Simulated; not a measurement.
Species: Hg4+. Configuration: [Kr] 4d10 4f14 5s1.75 5p6 5d8 6s0.25 (fractional occupations, a model configuration). All-electron calculation, Dirac Kohn-Sham, PBE, spin-unpolarised, spherical densities, finite nucleus; open shells fill j = l - 1/2 first; Fermi nuclear charge, rms radius 5.4648 fm. Program: a radial shooting solver on a logarithmic mesh with Libxc functionals.

Unscreened Slater integrals over Kohn-Sham orbitals (hartree). Large and small components are both included. Empty in this configuration: 6p1/2.

| integral | value |
|---|---|
| F0(6s1/2,6s1/2) | 0.42716 |
| F0(6s1/2,5d5/2) | 0.49551 |
| G2(6s1/2,5d5/2) | 0.11510 |
| F0(6s1/2,5d3/2) | 0.49853 |
| G2(6s1/2,5d3/2) | 0.10675 |
| F0(6s1/2,5p3/2) | 0.51815 |
| G1(6s1/2,5p3/2) | 0.048930 |
| F0(6s1/2,6p1/2) | 0.39910 |
| G1(6s1/2,6p1/2) | 0.27083 |
| F0(5d5/2,5d5/2) | 0.66998 |
| F2(5d5/2,5d5/2) | 0.35326 |
| F4(5d5/2,5d5/2) | 0.23652 |
| F0(5d5/2,5d3/2) | 0.67941 |
| F2(5d5/2,5d3/2) | 0.35791 |
| G2(5d5/2,5d3/2) | 0.35740 |
| G4(5d5/2,5d3/2) | 0.23936 |
| F0(5d5/2,5p3/2) | 0.74419 |
| F2(5d5/2,5p3/2) | 0.37948 |
| G1(5d5/2,5p3/2) | 0.46536 |
| G3(5d5/2,5p3/2) | 0.28997 |
| F0(5d5/2,6p1/2) | 0.44866 |
| G3(5d5/2,6p1/2) | 0.068510 |
| F0(5d3/2,5d3/2) | 0.68936 |
| F2(5d3/2,5d3/2) | 0.36335 |
| F0(5d3/2,5p3/2) | 0.75795 |
| F2(5d3/2,5p3/2) | 0.39069 |
| G1(5d3/2,5p3/2) | 0.48577 |
| G3(5d3/2,5p3/2) | 0.30273 |
| F0(5d3/2,6p1/2) | 0.45087 |
| G1(5d3/2,6p1/2) | 0.076002 |
| F0(5p3/2,5p3/2) | 0.85595 |
| F2(5p3/2,5p3/2) | 0.46249 |
| F0(5p3/2,6p1/2) | 0.46538 |
| G2(5p3/2,6p1/2) | 0.033652 |
| F0(6p1/2,6p1/2) | 0.37725 |

The calculation behind this took 0.13 s of wall time on one thread (processor not recorded).
